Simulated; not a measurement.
CH2BN2, SMILES `[C-]#[N+][B-]N` (excited triplet) (charge -1, multiplicity 3). This triplet is an excited state, 1.23 eV above the relaxed singlet at the level frozen-core SC-NEVPT2@CASSCF(2e,2o)/aug-cc-pVTZ.

Cartesian coordinates (Å):
```xyz
6

C      2.6560     0.2013    -0.0544
N      1.5045    -0.1041    -0.1043
B      0.1772    -0.5733    -0.1604
N     -1.0558     0.2445    -0.2275
H     -1.6023     0.1075    -1.0677
H     -1.6796     0.1240     0.5595
```
Charge -1, spin multiplicity 3.

### Question
Give the natural occupations of the active orbitals, the CASSCF energy and the corrected energy for frozen-core SC-NEVPT2@CASSCF(6e,6o)/aug-cc-pVTZ // PBE0-D3(BJ)/def2-TZVPD.

### Answer

natural occupations: 1.95, 1.94, 1.00, 1.00, 0.06, 0.05
CASSCF energy: -172.6903 Ha
corrected energy: -173.2541 Ha
